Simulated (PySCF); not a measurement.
A series of related molecules.

All values: PBE0/def2-SVPD (PySCF) at PBE0-D3(BJ)/def2-SVP geometries, gas phase, one conformer each. Core orbitals are frozen in the response; Δα² is half the sum of the squared differences of the principal polarisabilities.

Task: Rank by polarisability anisotropy Δα, lowest first.
A. `[NH2:1][CH2:2][C@:3]12[CH2:4][C@:5]([B:6]([OH:7])[OH:8])([CH2:9]1)[CH2:10]2` with H–N1–C2–C3 66° and -177°, N1–C2–C3–C4 -61°, C4–C5–B6–O7 22°, C5–B6–O7–H -2°, C5–B6–O8–H 2°
B. `[CH3:1][B:2]([CH3:3])[C@:4]12[CH2:5][C@:6]([B:7]([OH:8])[OH:9])([CH2:10]1)[CH2:11]2` with C1–B2–C4–C5 -60°, C5–C6–B7–O8 -101°, C6–B7–O8–H -1°, C6–B7–O9–H 1°
C. `[CH2:1]=[CH:2][C@:3]12[CH2:4][C@:5]([B:6]([OH:7])[OH:8])([CH2:9]1)[CH2:10]2` with C1–C2–C3–C4 121°, C4–C5–B6–O7 80°, C5–B6–O7–H 2°, C5–B6–O8–H -1°
D. `[CH3:1][CH2:2][C@:3]12[CH2:4][C@:5]([B:6]([OH:7])[OH:8])([CH2:9]1)[CH2:10]2` with C1–C2–C3–C4 -179°, C4–C5–B6–O7 -164°, C5–B6–O7–H -179°, C5–B6–O8–H -2°
E. `[OH:1][B:2]([OH:3])[C@:4]12[CH2:5][C@:6]([F:7])([CH2:8]1)[CH2:9]2` with H–O1–B2–O3 0°, O1–B2–O3–H 0°, O1–B2–C4–C5 -65°

Result: E (2.10 Å³), A (3.05 Å³), D (3.65 Å³), B (4.59 Å³), C (5.25 Å³).

Task: Rank by HOMO energy, highest first.
A. `CC[C@]12C[C@](B(O)O)(C1)C2`
B. `OB(O)[C@]12C[C@](F)(C1)C2`
C. `B([C@]12C[C@](B(C)C)(C1)C2)(O)O`
D. `C=C[C@]12C[C@](B(O)O)(C1)C2`
E. `NC[C@]12C[C@](B(O)O)(C1)C2`

Result: E (-7.07 eV), C (-7.32 eV), D (-7.56 eV), A (-7.81 eV), B (-8.80 eV).

Task: Rank by dipole moment, highest first.
A. `[CH3:1][CH2:2][C@:3]12[CH2:4][C@:5]([B:6]([OH:7])[OH:8])([CH2:9]1)[CH2:10]2` with C1–C2–C3–C4 -179°, C4–C5–B6–O7 -164°, C5–B6–O7–H -179°, C5–B6–O8–H -2°
B. `[OH:1][B:2]([OH:3])[C@:4]12[CH2:5][C@:6]([F:7])([CH2:8]1)[CH2:9]2` with H–O1–B2–O3 0°, O1–B2–O3–H 0°, O1–B2–C4–C5 -65°
C. `[CH2:1]=[CH:2][C@:3]12[CH2:4][C@:5]([B:6]([OH:7])[OH:8])([CH2:9]1)[CH2:10]2` with C1–C2–C3–C4 121°, C4–C5–B6–O7 80°, C5–B6–O7–H 2°, C5–B6–O8–H -1°
D. `[CH3:1][B:2]([CH3:3])[C@:4]12[CH2:5][C@:6]([B:7]([OH:8])[OH:9])([CH2:10]1)[CH2:11]2` with C1–B2–C4–C5 -60°, C5–C6–B7–O8 -101°, C6–B7–O8–H -1°, C6–B7–O9–H 1°
E. `[NH2:1][CH2:2][C@:3]12[CH2:4][C@:5]([B:6]([OH:7])[OH:8])([CH2:9]1)[CH2:10]2` with H–N1–C2–C3 66° and -177°, N1–C2–C3–C4 -61°, C4–C5–B6–O7 22°, C5–B6–O7–H -2°, C5–B6–O8–H 2°

Result: B (4.52 D), E (3.86 D), D (3.10 D), C (2.78 D), A (1.30 D).

All values together:

```csv
SMILES,formula,μ (D),HOMO (eV),LUMO (eV),α (Å³),Δα (Å³),electrons,α per electron (Å³),ΔSCF removal energy (eV)
OB(O)[C@]12C[C@](F)(C1)C2,C5H8BFO2,4.52,-8.80,-0.48,11.25,2.10,68,0.165,–
NC[C@]12C[C@](B(O)O)(C1)C2,C6H12BNO2,3.86,-7.07,0.07,14.25,3.05,76,0.187,9.04
CB(C)[C@]12C[C@](B(O)O)(C1)C2,C7H14B2O2,3.10,-7.32,-0.75,16.76,4.59,82,0.204,–
CC[C@]12C[C@](B(O)O)(C1)C2,C7H13BO2,1.30,-7.81,0.09,14.81,3.65,76,0.195,9.53
C=C[C@]12C[C@](B(O)O)(C1)C2,C7H11BO2,2.78,-7.56,-0.16,14.83,5.25,74,0.200,9.46
```

Conformers: `[OH:1][B:2]([OH:3])[C@:4]12[CH2:5][C@:6]([F:7])([CH2:8]1)[CH2:9]2` with H–O1–B2–O3 0°, O1–B2–O3–H 0°, O1–B2–C4–C5 -65°; `[NH2:1][CH2:2][C@:3]12[CH2:4][C@:5]([B:6]([OH:7])[OH:8])([CH2:9]1)[CH2:10]2` with H–N1–C2–C3 66° and -177°, N1–C2–C3–C4 -61°, C4–C5–B6–O7 22°, C5–B6–O7–H -2°, C5–B6–O8–H 2°; `[CH3:1][B:2]([CH3:3])[C@:4]12[CH2:5][C@:6]([B:7]([OH:8])[OH:9])([CH2:10]1)[CH2:11]2` with C1–B2–C4–C5 -60°, C5–C6–B7–O8 -101°, C6–B7–O8–H -1°, C6–B7–O9–H 1°; `[CH3:1][CH2:2][C@:3]12[CH2:4][C@:5]([B:6]([OH:7])[OH:8])([CH2:9]1)[CH2:10]2` with C1–C2–C3–C4 -179°, C4–C5–B6–O7 -164°, C5–B6–O7–H -179°, C5–B6–O8–H -2°; `[CH2:1]=[CH:2][C@:3]12[CH2:4][C@:5]([B:6]([OH:7])[OH:8])([CH2:9]1)[CH2:10]2` with C1–C2–C3–C4 121°, C4–C5–B6–O7 80°, C5–B6–O7–H 2°, C5–B6–O8–H -1°.

A dash marks a removal energy that wasn't run or isn't settled.

Run times: 5 timed runs behind this (TDDFT PBE0/def2-SVPD; inputs of 17 to 25 atoms) took 2.1 to 7.9 min of wall time each (median 6 min), on one thread of Arm Neoverse V1 or Arm Neoverse V2. The hosts were shared, so the times are rough.
